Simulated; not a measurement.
A set of 12 reactions (group exchange), with CCSD(T)/CBS values in kJ/mol:

| reaction | ΔE |
| --- | --- |
| `N=C[SiH](N)F` + `[CH3][SnH3]` → `N=C[CH2][SnH3]` + `N[SiH2]F` | 8.7 |
| `C=C(O)B(C)N` + `PS` → `CB(N)P` + `C=C(O)S` | 43.0 |
| `F[SiH2]S[SiH](F)F` + `C[SiH3]` → `C[SiH2][SiH2]F` + `F[SiH](F)S` | 79.6 |
| `[SiH3]OC[SiH2]S` + `BF` → `FB[SiH2]S` + `CO[SiH3]` | 18.4 |
| `N=C[SiH](N)F` + `B/C=C/CF` → `B/C=C\[SiH](N)F` + `N=CCF` | -6.1 |
| `CC[O][Ga]([CH3])[F]` + `C=C(Cl)I` → `[CH3][Ga]([F])[I]` + `C=C(Cl)OCC` | -72.7 |
| `[CH3][AlH][SiH2]S` + `[BH2][AlH2]` → `[BH2][AlH][AlH][CH3]` + `[SiH3]S` | -2.1 |
| `C[Se][Ga]([F])[F]` + `[BH2][AlH2]` → `C[Se][BH][AlH2]` + `[F][GaH][F]` | -20.7 |
| `[AlH2][SiH2][SiH2][GaH2]` + CH₃NH₂ → `NC[SiH2][AlH2]` + `[SiH3][GaH2]` | 44.8 |
| `O=C[SiH2][SiH2][SiH3]` + CH₃SH → `O=C[SiH2]CS` + `[SiH3][SiH3]` | 9.8 |
| `[CH3][Ge]([CH3])([CH3])[CH3]` + `COCOC=O` → `COCOC(C)=O` + `[CH3][GeH]([CH3])[CH3]` | 1.8 |
| `[SeH][SiH2][SeH]` + `C/N=C\Br` → `C/N=C/[SeH]` + `[SeH][SiH2]Br` | -27.0 |

Isolated molecules relaxed with PBE0-D4/def2-TZVP; ΔE leaves out vibrations. CCSD(T)/CBS is the MP2 limit (def2-TZVPP, def2-QZVPP) plus CCSD(T) − MP2 in def2-TZVPP, frozen cores. This one scheme is used for every species. Double bonds are as drawn, so ΔE can hold a change between cis and trans. Functionals use def2-TZVPP. B3LYP here is the variant with VWN-RPA as its local correlation; programs differ in this. Elements past krypton have def2 core potentials. For Br, Ga, Ge, I, Se, Sn outer-core shells are correlated without core-valence functions, which leaves a few kJ/mol of doubt a bond. Scalar relativity is left out up to krypton. One conformer a species, not always the lowest.

(1) Give the mean, mean absolute and largest difference (level minus CCSD(T)/CBS, kJ/mol) for: r2SCAN-D4, B3LYP-D4, ωB97M-V, r2SCAN, PBE0, B3LYP, HF/def2-TZVPP, SCS-MP2/def2-TZVPP, CCSD/def2-TZVPP, CCSD(T)/def2-TZVPP, SCS-MP2/def2-QZVPP, HF/CBS(def2), MP2/CBS(def2), CCSD/CBS(def2). (Best estimate.)

The largest T1 diagnostic in the set is 0.016, for `O=C[SiH2][SiH2][SiH3]` (customary mark 0.02).

CCSD(T)/CBS is a level of theory with its own doubt, and the functionals carry their triple-zeta basis error, so these figures describe this set and don't rank the functionals.

Results:

(1) Computed: 
| level | mean | mean absolute | largest |
| --- | --- | --- | --- |
| r2SCAN-D4 | -1.7 | 4.9 | -17.0 |
| B3LYP-D4 | -0.4 | 2.5 | -10.0 |
| ωB97M-V | -1.0 | 4.0 | -13.9 |
| r2SCAN | -2.0 | 5.1 | -17.1 |
| PBE0 | -3.3 | 6.8 | -22.1 |
| B3LYP | -2.1 | 4.5 | -14.1 |
| HF/def2-TZVPP | -3.0 | 9.9 | -34.0 |
| SCS-MP2/def2-TZVPP | 0.2 | 3.6 | -6.3 |
| CCSD/def2-TZVPP | -0.9 | 2.0 | 4.3 |
| CCSD(T)/def2-TZVPP | -0.6 | 1.0 | 2.5 |
| SCS-MP2/def2-QZVPP | 0.4 | 3.6 | 6.4 |
| HF/CBS(def2) | -3.2 | 10.0 | -31.8 |
| MP2/CBS(def2) | 1.1 | 3.7 | 10.2 |
| CCSD/CBS(def2) | -0.3 | 1.7 | 5.7 |

Wall times of runs on species here (4 to 17 atoms): PBE0-D4/def2-TZVPP single point (46 runs), 0.3 to 7 s each on 2 to 4 threads, plus one NVIDIA H100 GPU for 4 of the runs; r2SCAN-D4/def2-TZVPP single point (46 runs), 0.65 to 8.5 s each on 2 to 4 threads, plus one NVIDIA H100 GPU for 4 of the runs; wB97M-V/def2-TZVPP single point (46 runs), 1.1 to 21 s each on 2 to 4 threads, plus one NVIDIA H100 GPU for 4 of the runs; MP2/def2-QZVPP single point (39 runs), 4.7 to 56 s each on 2 to 4 threads, plus one NVIDIA H100 GPU for 4 of the runs; CCSD(T)/def2-QZVPP single point (6 runs), 4.8 s to 3.7 min each on 2 to 4 threads, plus one NVIDIA H100 GPU for one of the runs; PBE0-D4/def2-TZVP vibrational analysis (31 runs), 2.1 s to 4.9 min each on 2 to 4 threads. They ran on various AMD EPYC, Arm Neoverse and Intel Xeon processors (where recorded). Some hosts and some GPUs were shared, and the program was a development build.
